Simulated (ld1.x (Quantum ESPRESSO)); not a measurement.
## Transferability test, TM potential for einsteinium (Es)

einsteinium, norm-conserving Troullier–Martins (Kleinman–Bylander form), made with ld1.x (Quantum ESPRESSO) 7.5 (PBEsol, scalar-relativistic). Core [Xe] 4f14 5d10, reference 5f11 6s2 6p6 6d0 7s2 7p0. Waves: 6s (bound): rc 1.25 bohr; 6p (bound): rc 1.75 bohr; 6d (bound, empty): rc 3.70 bohr; 5f (bound): rc 1.20 bohr. Local part: all-electron potential smoothed inside 3.05 bohr (lloc = -1). Core correction: none.

Occupied shells without a wave of their own: 7s. They enter only through the test configuration that unscreens the potential.

Energies are relative to the spin-unpolarised reference configuration 5f11 6s2 6p6 6d0 7s2 7p0; without spin polarisation the order of configurations can differ from experiment.

```
   valence configuration  charge  ΔE all-electron (eV)  error AE − PS (meV)
5f11 6s2 6p6 6d0 7s1 7p0      +1                 6.684                 +169
5f11 6s2 6p6 6d0 7s0 7p0      +2                19.073                 +373
5f10 6s2 6p6 6d0 7s0 7p0      +3                45.446                 +211
5f12 6s2 6p6 6d0 7s0 7p0      +1                 6.574                 +225
5f11 6s2 6p6 6d1 7s1 7p0       0                 3.386                 +131
5f11 6s2 6p6 6d0 7s1 7p1       0                 3.360                 +111
```

(1) What are ΔE and the potential's error for 5f11 6s2 6p6 6d0 7s0 7p1?

Levels in the configuration 5f11 6s2 6p6 6d0 7s0 7p0:

```json
{"level": "5f", "all-electron (eV)": "-19.045", "pseudo (eV)": "-19.070"}
{"level": "6s", "all-electron (eV)": "-72.862", "pseudo (eV)": "-72.835"}
{"level": "6p", "all-electron (eV)": "-39.119", "pseudo (eV)": "-39.057"}
```

Results:

(1) ΔE = 11.102 eV all-electron; the error (AE − PS) is +270 meV.

ld1.x printed “convergence not achieved” for 7 of the counted tests; their residual had stalled under 1e-8, short of the target of 1e-14. The 7s level has no wave, so the channel is fitted at the deeper level alone: the likely source of the large errors.

Time and hardware: the run behind this took 4.4 s of wall time on one thread (processor not recorded).
